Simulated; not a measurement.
Values are calculated unless marked as measured or tabulated.
Kinetic energies: the exact non-interacting value of the Kohn-Sham orbitals and orbital-free approximations, in hartree. Species: No [Rn] 5f14 7s2; Rb4+ [Ar] 3d10 4s2 4p3; Mc [Rn] 5f14 6d10 7s2 7p3; O4+ [He] 2s2; As [Ar] 3d10 4s2 4p3. Code: a radial shooting solver on a logarithmic mesh with Libxc functionals. Model: non-relativistic Kohn-Sham, exchange-only B88, spin-polarised, spherical densities, point nucleus. Every spin shell is full or empty, so the densities are truly spherical. Functionals are evaluated on that one density, not self-consistently.

| functional | No | Rb4+ | Mc | O4+ | As |
|---|---|---|---|---|---|
| exact | 32789.9 | 2934.04 | 43584.2 | 68.2473 | 2234.37 |
| Thomas-Fermi | 31394 | 2762.9 | 41796 | 60.958 | 2098.3 |
| von Weizsacker | 10691 | 1351.0 | 13650 | 60.972 | 1066.9 |
| TF + vW | 42086 | 4113.9 | 55446 | 121.93 | 3165.2 |
| TF + vW/5 | 33532 | 3033.1 | 44526 | 73.152 | 2311.7 |
| Thakkar | 32516 | 2919.8 | 43203 | 67.886 | 2223.0 |
| LKT | 37554 | 3568.8 | 49638 | 102.77 | 2737.3 |
| PG1 | 36495 | 3435.5 | 48286 | 97.846 | 2632.2 |
| DePristo-Kress | 32726 | 2931.8 | 43494 | 66.858 | 2231.6 |
| Ernzerhof | 32642 | 2923.1 | 43388 | 69.065 | 2224.9 |

Run times: 5 timed runs behind this took 0.08 to 0.4 s of wall time each (median 0.2 s), on one thread (processor not recorded).
